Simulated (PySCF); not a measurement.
C₃H₉SeSi, charge -1, singlet, at a GFN2-xTB geometry (a state made from the parent by changing its charge); PySCF with DF-CAMB3LYP/6-31G**.

Here is a job for PySCF.
```python
from pyscf import gto, scf, dft

mol = gto.M(
    atom='''
C    -0.771809    1.322352   -1.696825
Si   -0.171346   -0.174783   -0.669965
C     1.297299   -0.921232   -1.640692
C    -1.574189   -1.470857   -0.762910
Se    0.357221    0.364388    1.396741
H    -1.028549    1.038552   -2.714400
H    -1.648176    1.769622   -1.238535
H    -0.000774    2.084947   -1.742127
H     1.660465   -1.818018   -1.148774
H     1.019070   -1.181731   -2.658849
H     2.120798   -0.215525   -1.684570
H    -1.822595   -1.725648   -1.790184
H    -2.470900   -1.094412   -0.280939
H    -1.283832   -2.381580   -0.248735
''',
    basis='6-31g**',
    charge=-1,
    spin=0,
    verbose=4,
)

mf = dft.RKS(mol)
mf.xc = 'camb3lyp'
mf = mf.density_fit(auxbasis='def2-universal-jkfit')
mf.kernel()
mf.analyze()
```

Output, abridged:

```
PySCF version 2.14.0

[INPUT] verbose = 4
[INPUT] num. atoms = 14
[INPUT] num. electrons = 76
[INPUT] charge = -1
[INPUT] spin (= nelec alpha-beta = 2S) = 0
[INPUT] symmetry False subgroup None
[INPUT] Mole.unit = angstrom
[INPUT] Symbol           X                Y                Z      unit          X                Y                Z       unit  Magmom
[...]
nuclear repulsion = 415.439240295304
number of shells = 65
number of NR pGTOs = 290
number of NR cGTOs = 137
basis = 6-31g**
ecp = {}

******** <class 'pyscf.df.df_jk.DFRKS'> ********
method = DFRKS
initial guess = minao
damping factor = 0
level_shift factor = 0
DIIS = <class 'pyscf.scf.diis.CDIIS'>
diis_start_cycle = 1
diis_space = 8
diis_damp = 0
SCF conv_tol = 1e-09
SCF conv_tol_grad = None
SCF max_cycles = 50
direct_scf = False
XC library pyscf.dft.libxc version 7.1.2
    S. Lehtola, C. Steigemann, M. J. T. Oliveira, and M. A. L. Marques,  SoftwareX 7, 1–5 (2018)
XC functionals = camb3lyp
    T. Yanai, D. P. Tew, and N. C. Handy,  Chem. Phys. Lett. 393, 51 (2004)
radial grids:
    Treutler-Ahlrichs [JCP 102, 346 (1995); DOI:10.1063/1.469408] (M4) radial grids

becke partition: Becke, JCP 88, 2547 (1988); DOI:10.1063/1.454033
pruning grids: <function nwchem_prune>
grids dens level: 3
symmetrized grids: False
atomic radii adjust function: <function treutler_atomic_radii_adjust>
small_rho_cutoff = 0
Set gradient conv threshold to 3.16228e-05
Initial guess from minao.
tot grids = 170232
******** <class 'pyscf.df.df.DF'> ********
auxbasis = def2-universal-jkfit
Create RSH-DF object <pyscf.df.df.DF object> for omega=0.33
******** <class 'pyscf.df.df.DF'> ********
auxbasis = auxmol.basis = def2-universal-jkfit
init E= -2809.8394361768
[...]
cycle= 1 E= -2810.54005593684  delta_E= -0.701  |g|= 0.53  |ddm|= 3.18
[...]
cycle= 2 E= -2810.5929850968  delta_E= -0.0529  |g|= 0.415  |ddm|= 1.47
[...]
cycle= 3 E= -2810.63937169768  delta_E= -0.0464  |g|= 0.0677  |ddm|= 0.571
[...]
cycle= 4 E= -2810.63973834443  delta_E= -0.000367  |g|= 0.00789  |ddm|= 0.0379
[...]
cycle= 5 E= -2810.63975905382  delta_E= -2.07e-05  |g|= 0.00327  |ddm|= 0.0213
[...]
cycle= 6 E= -2810.63976215771  delta_E= -3.1e-06  |g|= 0.000652  |ddm|= 0.00597
[...]
cycle= 7 E= -2810.63976230856  delta_E= -1.51e-07  |g|= 0.000125  |ddm|= 0.00148
[...]
cycle= 8 E= -2810.63976231499  delta_E= -6.43e-09  |g|= 3.34e-05  |ddm|= 0.00031
[...]
cycle= 9 E= -2810.63976231558  delta_E= -5.95e-10  |g|= 1.22e-05  |ddm|= 0.000133
[...]
Extra cycle  E= -2810.63976231562  delta_E= -4.41e-11  |g|= 9.04e-06  |ddm|= 3.62e-05
converged SCF energy = -2810.63976231562
**** SCF Summaries ****
Total Energy =                       -2810.639762315624921
Nuclear Repulsion Energy =             415.439240295304387
One-electron Energy =                -4748.039441623750463
Two-electron Energy =                 1521.960439012821098
Two-electron Coulomb Energy =         1650.059869988549281
DFT Exchange-Correlation Energy =     -128.099430975728069
HOMO-LUMO gap [eV] =                     8.863787509556680
**** MO energy ****
[...]
 ** Mulliken pop on meta-lowdin orthogonal AOs  **
 ** Mulliken pop  **
 ** Mulliken atomic charges  **
charge of    0C =     -0.57805
charge of    1Si =      0.81767
charge of    2C =     -0.57804
charge of    3C =     -0.57804
charge of    4Se =     -0.91357
charge of    5H =      0.07775
charge of    6H =      0.09946
charge of    7H =      0.09946
charge of    8H =      0.09946
charge of    9H =      0.07775
charge of   10H =      0.09946
charge of   11H =      0.07775
charge of   12H =      0.09946
charge of   13H =      0.09946

WARN: System has nonzero charge -1; the dipole moment is origin-dependent.
Location of origin: [0. 0. 0.]

Dipole moment(X, Y, Z, Debye): -1.01552, -1.03578, -3.97057
```
